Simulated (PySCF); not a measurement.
Removal energies of Mt(81+) from EOM-IP-GCCSD

Reference: closed-shell Mt(81+), [Ar] 3d10; one electron is removed. Calculated with PySCF 2.14, two-component X2C-1e with screened spin-orbit coupling, an even-tempered Gaussian basis (17 s from 12 bohr⁻², ratio 2.6; 15 p from 15 bohr⁻², ratio 2.6; 10 d from 15 bohr⁻², ratio 2.6; 5 f from 16 bohr⁻², ratio 2.8); frozen [Ar]; the 90 highest virtual spinors dropped; of the others 70 kept and the rest restored at second order. No Breit or QED terms. Binding energies in eV.

```json
{"level": "3d3/2", "Koopmans": "11899.5", "second order": "11898.7", "EOM-CCSD": "11898.7"}
{"level": "3d5/2", "Koopmans": "11470.9", "second order": "11470.5", "EOM-CCSD": "11470.6"}
```

For comparison, the ionisation energy of Mt(81+) is 11460 ± 160 eV (theoretical estimate listed by NIST; NIST Atomic Spectra Database, ionization energies).

The PySCF run behind this took 3.5 s of wall time on one thread of Arm Neoverse V1. The host was shared, so the time is rough. Work shared with other runs, such as the integrals, isn't counted.
